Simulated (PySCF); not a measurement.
Compound: C7H10F3 (charge +1).
Bonds: C1–C2 (double), C2–C3, C3–C4, C4–F5, C4–F6, C4–F7, C2–C8, C8–C9, C8–C10. Hydrogens: H11, H12 on C1; H13, H14 on C3; H15, H16, H17 on C9; H18, H19, H20 on C10.
Bond orders are those of one Lewis drawing.

Computed by this run: PBE0-D3(BJ)/def2-SVP geometry optimisation, gas phase in PySCF 2.14.0; density fitting, grid level 1; the optimiser is geomeTRIC in internal coordinates, started from a GFN2-xTB structure with every atom displaced at random (about 0.01 Å).

Step 0: E = -15536.9600 eV
```
atom  x, y, z in Å  |  force x, y, z in eV/Å
C1      0.0374   -2.0563    0.2392   -1.886   2.090  -0.393
C2      0.1970   -0.7428   -0.1156    0.910  -0.325   0.079
C3      1.5902   -0.2019   -0.2315    0.607   0.746   0.852
C4      1.9799    0.5613    1.0630   -1.790   0.057   0.038
F5      1.8171   -0.2315    2.1273    0.302   0.079  -0.270
F6      1.0948    1.5977    1.2419    0.552  -0.455  -0.177
F7      3.1843    1.0488    1.0471    0.342  -0.029  -0.143
C8     -0.8989    0.1322   -0.3801   -1.164  -0.936   0.728
C9     -0.7661    1.3178   -1.1859   -0.027  -0.110  -1.535
C10    -2.2343   -0.1453    0.1894    0.000   0.130  -0.527
H11     0.8485   -2.6933    0.3904    1.717  -1.221   0.208
H12    -0.9503   -2.4840    0.3260   -0.432  -0.283   0.104
H13     1.7247    0.4950   -1.0691    0.078  -0.111  -0.068
H14     2.3157   -1.0094   -0.3054    0.242  -0.247  -0.293
H15    -0.2916    2.0884   -0.6039    0.568   0.765   0.739
H16    -1.7222    1.7234   -1.5290   -0.182  -0.028   0.046
H17    -0.0963    1.1659   -2.0573   -0.085   0.008   0.223
H18    -2.6916    0.7959    0.5363    0.086   0.062   0.107
H19    -2.2498   -0.8887    0.9777   -0.017  -0.223   0.302
H20    -2.9279   -0.4583   -0.6225    0.178   0.030  -0.021
```

Step 1: E = -15537.1625 eV
```
atom  x, y, z in Å  |  force x, y, z in eV/Å
C1     -0.0168   -2.0051    0.3131    0.575  -0.380   0.044
C2      0.2043   -0.7192   -0.0740   -0.297   0.076   0.061
C3      1.6049   -0.1893   -0.2119   -0.022  -0.010  -0.010
C4      2.0100    0.5757    1.0392    0.567   0.051  -0.143
F5      1.9732   -0.2074    2.1082   -0.165  -0.086   0.116
F6      1.1855    1.6100    1.2563   -0.107   0.025   0.046
F7      3.2425    1.0459    0.9107   -0.167   0.015  -0.019
C8     -0.9388    0.1096   -0.3555    0.161   0.078  -0.129
C9     -0.7723    1.3344   -1.1479    0.024   0.111   0.183
C10    -2.2956   -0.2008    0.1065    0.010  -0.037   0.043
H11     0.8432   -2.6907    0.4452   -0.383   0.228  -0.036
H12    -1.0086   -2.4396    0.4472   -0.051   0.043   0.027
H13     1.7280    0.4797   -1.0749    0.004  -0.012   0.035
H14     2.3242   -1.0121   -0.3344   -0.046   0.040   0.001
H15    -0.2893    2.0887   -0.4830   -0.097  -0.141  -0.073
H16    -1.7245    1.7471   -1.4979   -0.039   0.034  -0.017
H17    -0.0688    1.2034   -1.9809    0.055  -0.031  -0.085
H18    -2.7587    0.7277    0.4851    0.018  -0.003   0.014
H19    -2.3730   -0.9849    0.8663   -0.022   0.005  -0.046
H20    -2.9088   -0.4582   -0.7794   -0.018  -0.008  -0.011
```

Question: Estimate the geometry and energy of step 2. (The exact step hangs on the optimiser's Hessian estimate; all steps are aligned on step 1, rigid shifts and turns removed.)

Answer: E = -15537.1685 eV, largest force 0.202 eV/Å
```
atom  x, y, z in Å  |  force x, y, z in eV/Å
C1     -0.0038   -1.9945    0.3305   -0.156  -0.081   0.084
C2      0.2026   -0.7079   -0.0689    0.137   0.005   0.007
C3      1.6101   -0.1909   -0.2102    0.008   0.055  -0.029
C4      2.0390    0.5657    1.0395    0.155   0.065  -0.111
F5      1.9798   -0.2210    2.1082    0.031  -0.041   0.038
F6      1.2195    1.6048    1.2638   -0.063   0.065  -0.002
F7      3.2712    1.0293    0.9070   -0.161  -0.085   0.052
C8     -0.9375    0.1178   -0.3658   -0.042  -0.088   0.011
C9     -0.7941    1.3493   -1.1504    0.123  -0.017   0.015
C10    -2.2936   -0.2117    0.0871   -0.037  -0.018  -0.004
H11     0.8231   -2.6996    0.4772    0.024   0.146  -0.043
H12    -1.0040   -2.4049    0.4840   -0.014  -0.012  -0.016
H13     1.7382    0.4760   -1.0728    0.005   0.027   0.004
H14     2.3161   -1.0221   -0.3371   -0.006  -0.008  -0.027
H15    -0.3307    2.1008   -0.4768    0.011  -0.013   0.007
H16    -1.7536    1.7496   -1.4996    0.006  -0.013   0.005
H17    -0.0846    1.2357   -1.9851    0.003   0.003   0.004
H18    -2.7639    0.7079    0.4780    0.005  -0.001   0.015
H19    -2.3702   -1.0074    0.8335   -0.023   0.004  -0.017
H20    -2.9028   -0.4621   -0.8043   -0.005   0.007   0.006
```

The energy changes by -0.0060 eV. The first-order estimate −F·Δx gives -0.0257 eV and the mean of the old and new forces, exact on a quadratic surface, -0.0072 eV. The step makes an angle of 80° with the force vector and moves no atom by more than 0.051 Å.

The cost below is that of the whole optimisation. On one thread, Arm Neoverse V1 (aarch64), shared host with 32 logical CPUs at a one-minute load of 9.6, this took 4.8 min of wall time and 0.81 GiB of memory at its peak.
